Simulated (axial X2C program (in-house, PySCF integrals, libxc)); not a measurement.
**Low determinants of RgS at the PBE0 level, two-component**

Calculated with an axial X2C code built on PySCF integrals. Two-component (2c) means X2C with spin–orbit coupling and atomic mean-field two-electron Coulomb and Gaunt terms. Basis: Rg dyall-cv3z [14s16p12d8f4g], S dyall-av3z [9s8p3d2f] (cores contracted in-house); Gaussian nuclei, density fitting, unrestricted open shells. Masses: Rg 282 u (mass number), S 31.972 u.

Search at 2.100 Å (vertical energies from the lowest determinant):

```tsv
ΔE (eV)	state	electrons beyond evenly filled partner blocks	electrons in ±ω = 1/2, 3/2, 5/2, 7/2
0.00	Ω = 3/2	ω = 3/2	70 37 16 4
0.84	Ω = 1/2	ω = 1/2	69 38 16 4
1.18	Ω = 1/2	ω = 1/2	71 36 16 4
1.46	Ω = 1/2	2 × ω = -1/2, ω = 3/2	70 37 16 4
1.68	Ω = 5/2	ω = 5/2	70 38 15 4
1.87	Ω = 5/2	2 × ω = 1/2, ω = 3/2	70 37 16 4
2.23	Ω = 9/2	ω = 1/2, ω = 3/2, ω = 5/2	71 37 15 4
```

Lowest determinant, Ω = 3/2 (⟨Sz⟩ = 0.62, ⟨Lz⟩ = 0.88 at PBE0): Re = 2.118 Å, ωe = 514.0 cm⁻¹.

The determinant in row 2 of the search, Ω = 1/2 (⟨Sz⟩ = -0.39, ⟨Lz⟩ = 0.89 at PBE0), was followed along the bond at PBE0; measured from the minimum of the lowest determinant it gives:

Te = 0.804 eV (6487 cm⁻¹), Re = 2.159 Å, ωe = 463.1 cm⁻¹.

(1) Compare the bond of the determinant in row 2 with that of the lowest one.

The search compares states at one distance, so a state with another bond length can lie lower; it is not exhaustive and yields mostly the lowest determinant of each block pattern, so other components and higher states of one pattern are missing. These are energies of single determinants, not of spin-adapted states; PBE0 term energies can be off by some tenths of an eV, and the functional has no current term.

Answers

(1) At PBE0 its Re is 0.041 Å longer and its force constant, which goes as ωe², is 0.81 times that of the lowest determinant. T0 ≈ Te + Δωe/2 = 6487 + (-25) = 6462 cm⁻¹.

Cost: 3 timed runs behind this (inputs of 2 atoms) needed 22 to 56 s of wall time each, on one thread of Arm Neoverse V2. The hosts were shared with other jobs, which can slow a run.
